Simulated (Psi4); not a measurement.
CH3Cl, charge +1, doublet, geometry from GFN2-xTB (a state made from the parent by changing its charge; the spin is typed, not shown lowest).

The Psi4 input:
```
memory 2 GB

molecule {
1 2
C    -0.00131604    0.04523262   -1.08238306
Cl    0.00077875   -0.02676598    0.64048998
H    -0.03211593    1.09416315   -1.42147319
H     0.90873300   -0.42897516   -1.48626886
H    -0.88195964   -0.48156210   -1.48628921
}

set {
  basis def2-svp
  reference uhf
}

energy('mp3')
print_variables()
```

Problem. What SCF-reference <S^2> does Psi4 with MP3/def2-SVP give?

Solution. 0.758

Problem. Estimate the nuclear repulsion energy that MP3/def2-SVP returns for this input.

Solution. 52.3232 Eh

Problem. Predict the number of basis functions from MP3/def2-SVP.

Solution. 47

Problem. Predict the MP2 correlation energy from MP3/def2-SVP.

Solution. -0.2696 Eh

Problem. What is the computed total energy (MP3/def2-SVP)?

Solution. -498.8497 Eh

These values belong to the state on which the SCF converged, which isn't shown to be the lowest.
